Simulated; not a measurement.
Isoelectronic series with 17 electrons, each ion in its NIST ground configuration. Calculated with a radial shooting solver on a logarithmic mesh with Libxc functionals: Dirac Kohn-Sham, PBE, spin-unpolarised, spherical densities, finite nucleus; open shells fill j = l - 1/2 first; Fermi nuclear charge, rms radius of each element as measured or else 0.836 A^(1/3) + 0.57 fm. Total energies (hartree) and mean radii <r> (bohr) (* marks an orbital that is empty in some or all of the ions):

ion    configuration  E (hartree)   3d3/2*   3p3/2    3p1/2   3s1/2    2p3/2
U75+    [Ne] 3s2 3p5  -21019.4631   0.1227  0.1442   0.1291  0.1386  0.05531
Am78+   [Ne] 3s2 3p5  -22684.0985   0.1179  0.1388   0.1230  0.1322  0.05332
Cf81+   [Ne] 3s2 3p5  -24445.5518   0.1134  0.1337   0.1172  0.1262  0.05146
Md84+   [Ne] 3s2 3p5  -26309.6571   0.1092  0.1289   0.1117  0.1205  0.04970
Rf87+   [Ne] 3s2 3p5  -28285.3818   0.1053  0.1244   0.1064  0.1151  0.04805
Bh90+   [Ne] 3s2 3p5  -30383.4982   0.1016  0.1202   0.1014  0.1099  0.04649
Ds93+   [Ne] 3s2 3p5  -32613.9502  0.09807  0.1162  0.09655  0.1049  0.04502

Timing: 7 timed runs behind this took 0.06 to 0.07 s of wall time each (median 0.07 s), on one thread (processor not recorded).
